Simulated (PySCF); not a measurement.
Results of a calculation; reference values are marked as such.
## SiGeH4O3F

The system: SiGeH4O3F, a small molecule (built as: Ge site whose three back bonds go to SiH3, OH, F; end group OO); neutral, doublet. The structure, one conformer, was relaxed in the gas phase by PBE0-D3(BJ)/def2-SVP. No frequency run checks that it is a minimum.

SMILES: [O][O][Ge]([OH])([F])[SiH3]

Coordinates in Å:
```
Ge1    -0.416    0.286   -0.274
Si2     1.775   -0.629   -0.133
O3     -0.772    1.651    0.754
F4     -0.835    0.680   -1.911
O5     -1.772   -0.929    0.183
O6     -2.769   -0.283    0.719
H7      2.655    0.419    0.452
H8      1.702   -1.829    0.745
H9      2.192   -0.991   -1.515
H10    -1.717    1.598    0.982
```

EPR values by unrestricted B3LYP, IGLO-III on F O Si, def2-TZVP-core on Ge, pcH-1 on H (-core: s and p functions uncontracted, three tight s functions added).

Question: Predict g and the largest hyperfine couplings. Where does the spin sit?

Answer: g = 2.0018, 2.0075, 2.0326. The spin sits on O6 (70 %, bonded to 1 O), O5 (32 %, bonded to 1 Ge + 1 O) by Mulliken populations.
| atom | isotope | isotropic (MHz) | dipolar, principal values (MHz) |
| --- | --- | --- | --- |
| O6 | 17O | -50.9 | -226.0, 111.2, 114.8 |
| O5 | 17O | -30.5 | -117.6, 55.8, 61.8 |
| F4 | 19F | 14.5 | -9.8, -8.4, 18.2 |
| H10 | 1H | 0.1 | -5.8, -5.2, 11.0 |
| Ge1 | 73Ge | 4.6 | -0.8, -0.3, 1.1 |
| H8 | 1H | 0.6 | -1.1, -1.0, 2.1 |

Question: How do the isotropic couplings move with BHandHLYP?

Answer: O6 -50.9 to -85.0 MHz, O5 -30.5 to -48.5 MHz, F4 14.5 to 7.9 MHz, H10 0.1 to 0.6 MHz.

Hyperfine couplings lack scalar relativity, which matters from Cu on.

Of two timed runs behind this (inputs of 10 atoms), the shorter took 3.7 min of wall time and the longer 4.2 min, on one thread of Arm Neoverse V1. The hosts were shared, so the times are rough.
